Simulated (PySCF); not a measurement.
[Eu(Cp)2(H2O)]+ at several levels of theory

Computed with PySCF 2.14.0 (density fitting, no spin-orbit coupling) at the geometry relaxed with PBE0:

```xyz
24
[Eu(Cp)2(H2O)]+ (singlet in the valence; each metal's 4f electrons, 6 of them, lie in its core potential, out of spins and levels)
Eu    0.0000    0.0000   -0.1720
C     2.1985   -1.2638    0.6410
C     2.6460   -0.3653   -0.3634
C     2.4767    0.9542    0.1254
C     1.9189    0.8729    1.4271
C     1.7538   -0.4997    1.7473
H     2.2448   -2.3538    0.5936
H     3.1140   -0.6464   -1.3087
H     2.7722    1.8722   -0.3869
H     1.7144    1.7146    2.0906
H     1.3927   -0.8973    2.6966
C    -2.1985    1.2638    0.6410
C    -2.6460    0.3653   -0.3634
C    -2.4767   -0.9542    0.1254
C    -1.9189   -0.8729    1.4271
C    -1.7538    0.4997    1.7473
H    -2.2448    2.3538    0.5936
H    -3.1140    0.6464   -1.3087
H    -2.7722   -1.8722   -0.3869
H    -1.7144   -1.7146    2.0906
H    -1.3927    0.8973    2.6966
O     0.0000    0.0000   -2.6254
H     0.7717   -0.0404   -3.2078
H    -0.7717    0.0404   -3.2078
```

```tsv
level	basis	state	HOMO (eV)	gap (eV)	charge on Eu1 (e)	population of f-type functions on Eu1 (polarisation alone where 4f lies in the core)	dipole about the centre of mass (D)	largest force component (eV/Å)
PBE0	Eu lcecp-1-SVP with ECP52, C def2-SVP, H def2-SVP, O def2-SVP	singlet	-10.51	5.02	0.93	0.05	5.95	0.01
TPSSh	the same	singlet	-9.89	4.13	0.89	0.05	5.92	0.28
r2SCAN	the same	singlet	-9.72	3.61	0.91	0.05	5.99	0.20
PBE	the same	singlet	-9.53	3.21	0.71	0.05	5.83	0.59
```

In the lcecp rows the 4f levels are missing from HOMO and gap, and the state counts the valence alone.

Charges are Mulliken's, which hang on the basis. The relaxation used the grid (50, 194), these runs (75, 302) or, all-electron (x2c bases, spin-free X2C Hamiltonian), (99, 590).

What does BP86 with Eu lcecp-1-SVP with ECP52, C def2-SVP, H def2-SVP, O def2-SVP give here?

state singlet, HOMO (eV) -9.60, gap (eV) 3.25, charge on Eu1 (e) 0.70, population of f-type functions on Eu1 (polarisation alone where 4f lies in the core) 0.05, dipole about the centre of mass (D) 5.85, largest force component (eV/Å) 0.64. Time: 32 s on 4 threads of Arm Neoverse V1, with other jobs on the host, from an already converged density.

In the first row's basis the gap widens with exact exchange: 3.2 to 3.6 eV for PBE, BP86, r2SCAN (none); 4.1 to 5.0 eV for TPSSh, PBE0 (a fixed share).

No frequency check is given that shows the relaxed geometry to be a minimum. An lcecp potential fixes the number of 4f electrons, so in runs with it no electron can move into or out of that shell.
